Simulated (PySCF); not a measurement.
Work out the structure from these simulated measurements.

Formula: C9H7N.

| Property | Result |
| --- | --- |
| 13C NMR | chemical shifts (computed TMS as zero) by class: 156.3 (1 C), 139.1 (1 C), 138.0 (1 C), 136.1 (2 C), 134.6 (2 C), 123.6 (1 C), 98.6 (1 C) ppm [GIAO PBE0/pcSseg-1] |
| Rotational structure | rotational constants A, B, C: 3.191, 0.884, 0.693 GHz [GFN2-xTB] |
| Dipole | 4.20 D [PBE0/pcSseg-1] |
| NMR, other nuclei | isotropic shieldings of nuclei other than C and H, by class: -68 (1 N) ppm [GIAO PBE0/pcSseg-1] |
| 1H NMR | chemical shifts (computed TMS as zero) by class: 8.55 (2 H), 7.80 (2 H), 7.78 (1 H), 7.17 (1 H), 5.49 (1 H) ppm [GIAO PBE0/pcSseg-1] |

Electronic properties: PySCF, gas phase, density fitting. Levels stand in brackets. Geometry: GFN2-xTB, one conformer, isolated molecule. NMR classes are plain means over equivalent atoms (diastereotopic ones count apart unless rotation or inversion swaps them), as if these changed places fast.

Task: Propose a structure and show how it fits.

Result: Numbering: `[N:1]#[C:2]/[CH:3]=[CH:4]\[c:5]1[cH:6][cH:7][cH:8][cH:9][cH:10]1`. Its formula, C9H7N, gives 7 degrees of unsaturation: 1 ring and 6 π bonds in the structure found (Kekulé form). 9 carbons fall into 7 classes; from least to most shielded: alkene CH carbon [C4] (156.3 ppm), substituted aromatic carbon [C5] (139.1 ppm), aromatic CH carbon [C8] (138.0 ppm), aromatic CH carbon [C6/C10] (136.1 ppm, 2 C, up to 5.1 ppm apart in this geometry), aromatic CH carbon [C7/C9] (134.6 ppm, 2 C), nitrile carbon [C2] (123.6 ppm), alkene CH carbon [C3] (98.6 ppm). Hydrogen classes from least to most shielded: 2 H on the ortho carbons, C6/C10 (8.55 ppm, a mean of values up to 2.1 ppm apart in this geometry), 2 H on the meta carbons, C7/C9 (7.80 ppm), 1 H on the para carbon, C8 (7.78 ppm), 1 H on an alkene CH carbon, C4 (7.17 ppm), 1 H on an alkene CH carbon, C3 (5.49 ppm). The other shieldings belong to: -68 ppm, nitrile nitrogen [N1]. By its constants the optimised geometry is an asymmetric top. Structure: phenylvinylnitrile, `N#C/C=C\c1ccccc1`. Computed isomers that give other values at the same levels: `c1ccc2ncccc2c1` (13C chemical shifts (computed TMS as zero) by class: 155.1 (1 C), 152.6 (1 C), 142.0 (1 C), 138.3 (1 C), 135.1 (1 C), 133.6 (1 C), 132.1 (1 C), 132.0 (1 C), 125.8 (1 C) ppm); `N#C/C=C/c1ccccc1` (1H chemical shifts (computed TMS as zero) by class: 7.79 (2 H), 7.75 (2 H), 7.73 (1 H), 7.46 (1 H), 6.09 (1 H) ppm); `N#CC#CC1=CCC=CC1` (13C chemical shifts (computed TMS as zero) by class: 152.8 (1 C), 130.6 (1 C), 129.0 (1 C), 120.2 (1 C), 111.7 (1 C), 86.6 (1 C), 73.6 (1 C), 32.7 (1 C), 32.1 (1 C) ppm). The assignments are read from this structure; whether some other isomer fits the data as well wasn't checked.

Conformer computed: `[N:1]#[C:2]/[CH:3]=[CH:4]\[c:5]1[cH:6][cH:7][cH:8][cH:9][cH:10]1`: C3–C4–C5–C6 3°.

Time and hardware: 4 timed runs behind this (PBE0/pcSseg-1 NMR shielding; inputs of 17 atoms) took 28 to 78 s of wall time each, on one thread of Arm Neoverse N1 (where recorded). Some hosts were shared with other jobs, which can slow a run.
